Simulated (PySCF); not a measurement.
Bonds: Cu1-C2 1.802 Å, Cu1-O8 1.776 Å, C2-N3 1.168 Å, N3-C4 1.405 Å, O8-C9 1.369 Å. C4 carries H5, H6, H7; C9 carries H10, H11, H12.

Geometry: PBE0-D3(BJ)/def2-SVP; GIAO absolute shieldings from PySCF 2.14.0 with density-fitted response routines, gas phase, non-relativistic, averaged over equivalent atoms.

At B3LYP/pcSseg-1 (pcSseg-2 on Cu) (188 basis functions, 49 s wall time on 1 thread of an AMD EPYC, shared host):
```
      atoms  σ (ppm)
        Cu1    763.6
         C2     32.0
         C9    118.1
         C4    153.1
         N3    100.7
H10/H11/H12    27.34
   H5/H6/H7    28.12
         O8    306.9
```

Problem. Predict the values at PBE/pcSseg-1 (pcSseg-2 on Cu) on the same geometry.

Solution. 
```
      atoms  σ at PBE/pcSseg-1 (pcSseg-2 on Cu)  change
        Cu1                               622.3  -141.3
         C2                                43.2   +11.2
         C9                               117.8    -0.3
         C4                               153.9    +0.8
         N3                               110.6    +9.9
H10/H11/H12                               26.95   -0.39
   H5/H6/H7                               27.96   -0.16
         O8                               278.2   -28.7
```

The largest change is at Cu1 (Cu bonded to C, O). Cost: 188 basis functions, 89 s wall time on 1 thread of an AMD EPYC, shared host. The order of the carbon signals is the same at both levels.
